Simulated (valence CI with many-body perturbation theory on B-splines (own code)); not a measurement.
# Lr30+: E2, M1 decay

Computed by valence CI with perturbative core correlation (CI+MBPT): five valence electrons over a frozen Dirac-Fock core [Xe] 4f14, radial functions for each j: 7 s, 7 p, 8 d, 6 f, 4 g, 1 h, with the one-electron correlation potential Σ1 (screened to all orders), the two-electron term Σ2, the three-electron term Σ3, Breit, model QED; selected single and double excitations, second order for the rest (own B-spline code, finite nucleus).

The last digits are not significant, and no measured levels were compared; by estimate large intervals hold to a few tenths of a per cent, small ones and those within an open d or f shell to about a per cent. Only levels of the ground parity were solved; by the run's estimate the other parity begins above the list, which can be wrong where configurations are misplaced.

Lines 1 to 50 of 120 in falling wavelength, among levels below 779660 cm⁻¹, chosen from the decays that carry over 1 % of a level's rate. Wavelengths and rates use the calculated energies. Electric multipoles are in the length gauge, E1 and E2 with the static RPA response of the core. Weak lines are less certain than strong ones. Lines between different terms over intervals too small for the method are left out, as are lines whose strength nearly cancels. Branching is blank where the lifetime is uncertain.

Levels are named by their leading jj configuration (3d3/2^4 stands for four electrons in 3d with j = 3/2), which in mixed levels can hold well under half, so a name can repeat and another be missing. Letters in brackets count levels of one name in rising energy.

| λ vac (Å) | Upper | Lower | Type | A (s⁻¹) | Branch % |
| --- | --- | --- | --- | --- | --- |
| 15420 | (5d3/2^3 5d5/2^2) J=11/2 | (5d3/2^3 5d5/2^2) J=7/2 [a] | E2 | 4.44e-07 |  |
| 10680 | (5d3/2^3 5d5/2^2) J=9/2 | (5d3/2^3 5d5/2^2) J=11/2 | M1 | 6.22e+00 | 3.8 |
| 6309 | (5d3/2^3 5d5/2^2) J=9/2 | (5d3/2^3 5d5/2^2) J=7/2 [a] | M1 | 3.57e+01 | 21.9 |
| 5073 | (5d3/2^3 5d5/2^2) J=5/2 [b] | (5d3/2^3 5d5/2^2) J=3/2 [a] | M1 | 5.21e+01 | 1.7 |
| 3670 | (5d3/2^3 5d5/2^2) J=1/2 | (5d3/2^3 5d5/2^2) J=3/2 [a] | M1 | 4.01e+02 | 53.7 |
| 3084 | (5d3/2^3 5d5/2^2) J=7/2 [b] | (5d3/2^3 5d5/2^2) J=7/2 [a] | M1 | 5.97e+01 | 2.7 |
| 2129 | (5d3/2^3 5d5/2^2) J=3/2 [b] | (5d3/2^3 5d5/2^2) J=5/2 [b] | M1 | 1.68e+02 | 1.5 |
| 2044 | (5d3/2^3 5d5/2^2) J=5/2 [b] | (5d3/2^3 5d5/2^2) J=5/2 [a] | M1 | 7.79e+02 | 25.0 |
| 1591 | (5d3/2^2 5d5/2^3) J=3/2 [c] | (5d3/2^2 5d5/2^3) J=5/2 [c] | M1 | 9.01e+02 | 1.9 |
| 1500 | (5d3/2^3 5d5/2^2) J=3/2 [b] | (5d3/2^3 5d5/2^2) J=3/2 [a] | M1 | 5.10e+02 | 4.6 |
| 1067 | (5d3/2^2 5d5/2^3) J=5/2 [d] | (5d3/2^2 5d5/2^3) J=5/2 [b] | M1 | 1.59e+03 | 2.0 |
| 1043 | (5d3/2^3 5d5/2^2) J=3/2 [b] | (5d3/2^3 5d5/2^2) J=5/2 [a] | M1 | 3.93e+02 | 3.5 |
| 876.4 | (5d3/2^2 5d5/2^3) J=1/2 [a] | (5d3/2^3 5d5/2^2) J=3/2 [b] | M1 | 9.44e+03 | 5.7 |
| 870.2 | (5d3/2^2 5d5/2^3) J=5/2 [d] | (5d3/2^2 5d5/2^3) J=7/2 [a] | M1 | 1.72e+03 | 2.1 |
| 834.1 | (5d3/2^2 5d5/2^3) J=3/2 [a] | (5d3/2^3 5d5/2^2) J=3/2 [b] | M1 | 4.77e+03 | 2.1 |
| 823.4 | (5d3/2^2 5d5/2^3) J=5/2 [b] | (5d3/2^3 5d5/2^2) J=3/2 [b] | M1 | 5.49e+03 | 4.3 |
| 754.0 | (5d3/2 5d5/2^4) J=11/2 | (5d3/2^2 5d5/2^3) J=9/2 [c] | M1 | 1.98e+03 | 1.0 |
| 703.9 | (5d3/2^2 5d5/2^3) J=5/2 [c] | (5d3/2^3 5d5/2^2) J=3/2 [b] | M1 | 2.99e+04 | 19.1 |
| 690.1 | (5d3/2^2 5d5/2^3) J=9/2 [a] | (5d3/2^3 5d5/2^2) J=7/2 [b] | M1 | 1.21e+04 | 13.5 |
| 679.2 | (5d3/2^2 5d5/2^3) J=7/2 [a] | (5d3/2^3 5d5/2^2) J=5/2 [b] | M1 | 2.11e+04 | 15.8 |
| 678.6 | (5d3/2^2 5d5/2^3) J=5/2 [a] | (5d3/2^3 5d5/2^2) J=3/2 [a] | M1 | 5.35e+03 | 2.3 |
| 663.8 | (5d3/2^2 5d5/2^3) J=5/2 [a] | (5d3/2^3 5d5/2^2) J=7/2 [a] | M1 | 1.48e+04 | 6.3 |
| 659.9 | (5d3/2 5d5/2^4) J=3/2 [a] | (5d3/2^2 5d5/2^3) J=1/2 [b] | M1 | 4.91e+03 | 1.6 |
| 654.8 | (5d3/2^3 5d5/2^2) J=5/2 [a] | (5d3/2^4 5d5/2) J=5/2 | M1 | 1.14e+05 | 100.0 |
| 651.3 | (5d3/2^2 5d5/2^3) J=1/2 [a] | (5d3/2^3 5d5/2^2) J=1/2 | M1 | 4.52e+04 | 27.2 |
| 647.7 | (5d3/2^2 5d5/2^3) J=7/2 [a] | (5d3/2^3 5d5/2^2) J=9/2 | M1 | 2.97e+04 | 22.3 |
| 642.0 | (5d3/2^2 5d5/2^3) J=1/2 [b] | (5d3/2^3 5d5/2^2) J=3/2 [b] | M1 | 3.56e+03 | 3.1 |
| 630.1 | (5d3/2^2 5d5/2^3) J=11/2 | (5d3/2^3 5d5/2^2) J=9/2 | M1 | 1.31e+04 | 14.6 |
| 629.0 | (5d3/2^2 5d5/2^3) J=5/2 [b] | (5d3/2^3 5d5/2^2) J=7/2 [b] | M1 | 1.40e+04 | 11.0 |
| 627.6 | (5d3/2^2 5d5/2^3) J=3/2 [a] | (5d3/2^3 5d5/2^2) J=1/2 | M1 | 1.09e+04 | 4.8 |
| 623.9 | (5d3/2 5d5/2^4) J=7/2 [a] | (5d3/2^2 5d5/2^3) J=5/2 [c] | M1 | 2.21e+04 | 8.9 |
| 619.2 | (5d3/2^2 5d5/2^3) J=9/2 [a] | (5d3/2^3 5d5/2^2) J=9/2 | M1 | 1.09e+03 | 1.2 |
| 617.4 | (5d3/2 5d5/2^4) J=5/2 [a] | (5d3/2^2 5d5/2^3) J=3/2 [a] | M1 | 2.60e+04 | 7.2 |
| 614.7 | (5d3/2 5d5/2^4) J=9/2 | (5d3/2^2 5d5/2^3) J=7/2 [c] | M1 | 1.76e+04 | 10.0 |
| 605.2 | (5d3/2 5d5/2^4) J=3/2 [a] | (5d3/2^2 5d5/2^3) J=5/2 [c] | M1 | 2.36e+04 | 7.7 |
| 601.2 | (5d3/2 5d5/2^4) J=7/2 [a] | (5d3/2^2 5d5/2^3) J=9/2 [b] | M1 | 1.99e+04 | 8.0 |
| 599.3 | (5d3/2^2 5d5/2^3) J=3/2 [a] | (5d3/2^3 5d5/2^2) J=5/2 [b] | M1 | 3.94e+04 | 17.3 |
| 595.0 | (5d3/2^2 5d5/2^3) J=11/2 | (5d3/2^3 5d5/2^2) J=11/2 | M1 | 7.64e+04 | 85.3 |
| 593.8 | (5d3/2^2 5d5/2^3) J=5/2 [b] | (5d3/2^3 5d5/2^2) J=5/2 [b] | M1 | 4.57e+04 | 35.9 |
| 587.4 | (5d3/2^2 5d5/2^3) J=7/2 [a] | (5d3/2^3 5d5/2^2) J=7/2 [a] | M1 | 4.82e+04 | 36.2 |
| 585.3 | (5d3/2^2 5d5/2^3) J=9/2 [a] | (5d3/2^3 5d5/2^2) J=11/2 | M1 | 2.96e+04 | 33.1 |
| 577.4 | (5d3/2 5d5/2^4) J=11/2 | (5d3/2^2 5d5/2^3) J=9/2 [b] | M1 | 1.78e+04 | 9.2 |
| 576.2 | (5d3/2^2 5d5/2^3) J=9/2 [b] | (5d3/2^3 5d5/2^2) J=7/2 [b] | M1 | 1.33e+04 | 8.9 |
| 566.3 | (5d3/2^2 5d5/2^3) J=5/2 [a] | (5d3/2^3 5d5/2^2) J=5/2 [a] | M1 | 2.14e+05 | 91.1 |
| 564.4 | (5d3/2^2 5d5/2^3) J=7/2 [b] | (5d3/2^3 5d5/2^2) J=7/2 [b] | M1 | 1.54e+04 | 33.7 |
| 563.9 | (5d3/2^2 5d5/2^3) J=9/2 [a] | (5d3/2^3 5d5/2^2) J=7/2 [a] | M1 | 4.63e+04 | 51.8 |
| 559.8 | (5d3/2^3 5d5/2^2) J=7/2 [a] | (5d3/2^4 5d5/2) J=5/2 | M1 | 5.50e+04 | 99.5 |
| 556.8 | (5d3/2^2 5d5/2^3) J=5/2 [c] | (5d3/2^3 5d5/2^2) J=7/2 [b] | M1 | 4.46e+04 | 28.5 |
| 553.1 | (5d3/2^2 5d5/2^3) J=1/2 [a] | (5d3/2^3 5d5/2^2) J=3/2 [a] | M1 | 1.11e+05 | 67.0 |
| 552.8 | (5d3/2 5d5/2^4) J=7/2 [a] | (5d3/2^2 5d5/2^3) J=5/2 [b] | M1 | 3.98e+04 | 16.1 |

Cost: the run behind this needed 4.9 min of wall time on one thread of Arm Neoverse V2. The host was shared with other jobs, which can slow a run.
